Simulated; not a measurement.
One change: `C#CO[SiH3]` becomes `C#COC`.

PBE0-D4/def2-TZVP geometries, multiplicity 1.

```tsv
property	`C#CO[SiH3]`
size of the dipole moment (PBE/def2-TZVPP) / D	1.65
HOMO energy (PBE0/def2-TZVPP) / eV	-7.30
HOMO energy (PBE/def2-TZVPP) / eV	-6.04
HOMO energy (ωB97M-V/def2-TZVPP) / eV	-9.58
size of the dipole moment (ωB97M-V/def2-TZVPP) / D	1.62
HOMO–LUMO gap (PBE0/def2-TZVPP) / eV	6.92
```

Task: What does the change do to each property? (Estimate.)

Result: Computed: 
```
                                          property  `C#COC`  shift
    size of the dipole moment (PBE/def2-TZVPP) / D     1.96   0.31
                HOMO energy (PBE0/def2-TZVPP) / eV    -7.04   0.26
                 HOMO energy (PBE/def2-TZVPP) / eV    -5.75   0.29
             HOMO energy (ωB97M-V/def2-TZVPP) / eV    -9.30   0.28
size of the dipole moment (ωB97M-V/def2-TZVPP) / D     1.97   0.35
              HOMO–LUMO gap (PBE0/def2-TZVPP) / eV     8.25   1.33
```

With PBE0 the HOMO rises by 0.26 eV and the LUMO rises by 1.59 eV, so the gap widens by about 1.33 eV. PBE moves the HOMO by 0.29 eV and ωB97M-V by 0.28 eV. Dipoles are sizes alone; their direction can turn.

Positive LUMOs are unbound, so they and the gaps depend on the basis.

Wall-clock times of runs on species here (8 atoms): PBE0-D4/def2-TZVPP single point (2 runs), 2.2 to 3.8 s each; B97M-V/def2-TZVPP single point (2 runs), 7.5 to 8.5 s each; PBE0-D4/def2-TZVP relaxation (2 runs), 17 to 30 s each; PBE0-D4/def2-TZVP vibrational analysis, 81 s. They ran on 2 threads of Arm Neoverse V2 (where recorded). Some hosts were shared with other jobs. The program was a development build.
